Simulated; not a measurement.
Effect of the nuclear size on neutral livermorium, [Rn] 5f14 6d10 7s2 7p4. Calculated with a radial shooting solver on a logarithmic mesh with Libxc functionals: Dirac Kohn-Sham, relativistic LDA (MacDonald-Vosko exchange, VWN5 correlation), spin-unpolarised, spherical densities, finite nucleus; open shells are shared between the two j in proportion to 2j + 1; Fermi nuclear charge, rms radius 6.12 fm. The rms radius is varied about that value; shifts are against it.

rms radius (fm),total energy shift (eV),density at nucleus (e/bohr^3),1s1/2 shift (meV),2s1/2 shift (meV),6s1/2 shift (meV),6p1/2 shift (meV),7s1/2 shift (meV),7p1/2 shift (meV),7p3/2 shift (meV)
5.492,-775,5.505e+07,-268000,-59900,-334,-55.4,-51.2,-4.73,2.26
5.5777,-670,5.419e+07,-231000,-51800,-288,-47.9,-44.2,-4.09,1.96
6.1226,0,4.927e+07,0.000,0.000,0.000,0.000,0.000,0.000,0.000
6.6981,707,4.496e+07,244000,54500,303,50.8,46.5,4.34,-2.07
7.3777,1540,4.073e+07,532000,119000,660,111,101,9.49,-4.52

Slopes of the eigenvalues against <r^2> in GHz/fm^2, as finite differences over the two radii next to the reference (eigenvalue slopes, not the field-shift constants of lines): 1s1/2 8360000, 2s1/2 1870000, 6s1/2 10400, 6p1/2 1740, 7s1/2 1600, 7p1/2 148, 7p3/2 -70.8.

Run times: 5 timed runs behind this needed 0.18 to 0.19 s of wall time each (median 0.18 s), on one thread (processor not recorded).
